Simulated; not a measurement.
Results at the PBE0-D4/def2-TZVP geometry: HOMO energy (PBE0/def2-TZVPP) -7.31 eV; LUMO energy (PBE0/def2-TZVPP) -0.98 eV; HOMO–LUMO gap (PBE0/def2-TZVPP) 6.33 eV.

(1) Which molecule gave them?
A. `O/C=C/[SiH2]Cl`
B. `C[C@H]1[O][Ge@@H]1[F]`
C. `BC(=O)CO`
D. `O/C(F)=[CH]\[GeH3]`

Results:

(1) B. The others give `O/C(F)=[CH]\[GeH3]`: -7.01, 0.39, 7.40; `BC(=O)CO`: -6.62, -0.80, 5.83; `O/C=C/[SiH2]Cl`: -7.34, -0.33, 7.01.

Wall-clock times of runs on species here: PBE0-D4/def2-TZVP vibrational analysis (2 runs), 3.2 to 4.5 min each. They ran on 2 to 4 threads of Arm Neoverse N1 or Arm Neoverse V1. Shared hosts; development build.
